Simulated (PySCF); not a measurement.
## Spinor energies of Rn⁵⁶⁺ (radon, charge +56)

Start: [Ar] 3d10 4s2. Calculated with PySCF 2.14 in an uncontracted even-tempered set (16 s from 9.2 bohr⁻², ratio 2.8; 13 p from 12 bohr⁻², ratio 2.8; 8 d from 21 bohr⁻², ratio 2.8; 4 f from 48 bohr⁻², ratio 3): generalised Hartree-Fock with the X2C-1e Hamiltonian and a Gaussian nucleus; one run each with spin-orbit coupling (SO) switched off, then screened by Boettger's factors.

| spinor shell | electrons | ε, spin-free (eV) | ε, screened SO (eV) | weight of nominal j (screened SO) | rms radius, screened SO (bohr) |
| --- | --- | --- | --- | --- | --- |
| 1s1/2 | 2 | -102280.2 | -102231.9 | 1.000 | 0.0169 |
| 2s1/2 | 2 | -21421.4 | -21407.1 | 1.000 | 0.0681 |
| 2p1/2 | 2 | -18689.1 | -20705.7 | 1.000 | 0.0574 |
| 2p3/2 | 4 | -18689.1 | -17938.1 | 1.000 | 0.0661 |
| 3s1/2 | 2 | -7583.9 | -7580.0 | 1.000 | 0.172 |
| 3p1/2 | 2 | -6791.9 | -7272.6 | 1.000 | 0.163 |
| 3p3/2 | 4 | -6791.9 | -6609.3 | 1.000 | 0.179 |
| 3d3/2 | 4 | -6054.9 | -6138.2 | 1.000 | 0.155 |
| 3d5/2 | 6 | -6054.9 | -5998.2 | 1.000 | 0.159 |
| 4s1/2 | 2 | -3677.6 | -3676.8 | 1.000 | 0.354 |

```
   quantity     spin-free   screened SO
E (hartree)  -21017.94184  -21068.22256
        M_J             0             0
       ⟨J²⟩         0.000         0.000
       ⟨L²⟩         0.000         0.123
       ⟨S²⟩         0.000         0.123
```

Breit and QED terms are absent; they matter most for the inner s and p1/2 levels.

Densities and radii are taken from the X2C orbitals without a picture-change correction, which distorts them close to the nucleus.

Without spin-orbit coupling the j labels of p, d and f shells carry no meaning; the spin-free column gives the mean over the occupied spinors of each nl shell.
